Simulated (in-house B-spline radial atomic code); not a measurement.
Checks on a self-consistent run for No4+, [Xe] 4f14 5d10 5f12 6s2 6p5 6d1. Computed with an all-electron radial atomic-structure program (B-spline basis): Dirac-Hartree-Fock, average of configuration, Fermi nucleus of rms radius 5.89892 fm.

```
orbital       q       ε (Eh)     <1/r>         <r²>  small-component weight
  1s1/2       2  -5528.68281   149.405  0.000192864                  0.1628
  2s1/2       2  -1084.82751   38.7703   0.00278758                0.039238
  2p1/2       2  -1049.36256   38.8083   0.00187159                0.039501
  2p3/2       4   -810.78791   25.7003   0.00302288                0.031795
  3s1/2       2   -287.42202   13.9035    0.0181329                0.013672
  3p1/2       2   -271.11774   13.8224    0.0161126                0.013655
  3p3/2       4   -214.20313   10.3501    0.0220908                0.011399
  3d3/2       4   -189.14671    10.232    0.0164005                0.011254
  3d5/2       6   -178.45899   9.61479    0.0179588                0.010727
  4s1/2       2    -80.63614   5.94624     0.082397               0.0051348
  4p1/2       2    -72.98523   5.83975    0.0811491               0.0050392
  4p3/2       4    -57.22480   4.68378     0.105695               0.0042238
  4d3/2       4    -45.25043   4.50479     0.102524               0.0039889
  4d5/2       6    -42.47105   4.28696     0.109976               0.0037925
  5s1/2       2    -20.81041   2.67602     0.338067               0.0017593
  5p1/2       2    -17.53915   2.56273     0.359943               0.0016541
  5p3/2       4    -13.42417    2.1297     0.466843               0.0013486
  4f5/2       6    -26.69882   4.04158    0.0985614               0.0034238
  4f7/2       8    -25.92713   3.96019     0.101961               0.0033424
  5d3/2       4     -8.56627   1.91336     0.558054               0.0011278
  5d5/2       6     -7.94247   1.82549     0.601671                0.001055
  5f5/2  5.1429     -2.48165   1.38191      1.05838              0.00064266
  5f7/2  6.8571     -2.38315   1.34509      1.11557              0.00061363
  6s1/2       2     -4.57878   1.14013       1.5819               0.0004534
  6p1/2  1.6667     -3.49414   1.04027      1.87211              0.00038795
  6p3/2  3.3333     -2.72928  0.855708      2.56444              0.00028095
  6d3/2     0.4     -1.55024  0.629031      4.56445              0.00015187
  6d5/2     0.6     -1.50423   0.60048      4.92528              0.00013876
```

Electron-electron repulsion V_ee = 12759.6453 hartree.

Question: What total energy follows from the eigenvalues?

Answer: The eigenvalues count the repulsion twice, so E = Σqε - V_ee = -23976.732 - 12759.645 = -36736.377 hartree; the run printed -36736.377.

Question: Does the Dirac virial theorem hold?

Answer: For a point nucleus E = -2c²Σq·w, with w the small-component weight. Here Σq·w = 0.97632 and c = 137.0360, so the ratio E/(-2c²Σq·w) is 1.001853; the finite nucleus accounts for the departure from 1.

Question: What diamagnetic shielding (Lamb formula) and susceptibility (Langevin formula) do the radii give?

Answer: σ = (α²/3)Σq<1/r> = 955.628/(3·137.036²) = 16963 ppm, and χ = -0.79199×10⁻⁶·Σq<r²> = -35.95×10⁻⁶ cm³/mol with Σq<r²> = 45.39 bohr². Both are non-relativistic formulas without the paramagnetism of open shells; for so heavy an element the full relativistic shielding is larger by tens of per cent and can be twice as large.

Cost: the calculation behind this took 1.9 s of wall time on one thread (processor not recorded).
